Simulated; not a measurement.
One start relaxed at several levels (unnamed code in def2-TZVP with def2 ECPs; correlated levels with the program's default frozen cores; r2SCANh unrestricted, CAM-B3LYP unrestricted, MP2 restricted, CCSD(T) restricted): [GeI]+, multiplicity 1.

```xyz
2

Ge     0.0377    -0.0701    -1.2231
I     -0.0377     0.0701     1.2231
```
Charge +1, spin multiplicity 1.

MP2 started from a stationary point reached with r2SCANh/def2-TZVP with def2 ECPs; CCSD(T) started from a stationary point reached with r2SCANh/def2-TZVP with def2 ECPs. Bonds are judged by distance (1.2 times the sum of covalent radii, 1.32 for bridging hydrogen, 1.5 where pieces are held stiffly; atoms across a flat four-ring of two O, N, S or halogen bridges, and doubly bridged s-block atoms, are not joined).

| level | first stationary point | lowering from it (kcal/mol) | final structure | point group | Ge–I bonds (Å) | lowest mode (cm⁻¹) | rough cost (core-s, shared machine) |
|---|---|---|---|---|---|---|---|
| r2SCANh | minimum | 0.0 | same bonds | C∞v | 2.395 | 309 | 50 |
| CAM-B3LYP | minimum | 0.0 | same bonds | C∞v | 2.392 | 311 | 50 |
| MP2 | minimum | 0.0 | same bonds | C∞v | 2.378 | 323 | 50 (from a pre-relaxed start) |
| CCSD(T) | minimum | 0.0 | same bonds | C∞v | 2.398 | 309 | 500 (from a pre-relaxed start) |

No other multiplicity that converged ends lower. Spin–orbit coupling is left out, which matters for heavy atoms.
r2SCANh, CAM-B3LYP: At the end point <S²> = 0.00.
CCSD(T): Frozen orbitals beyond the core potentials: 13.
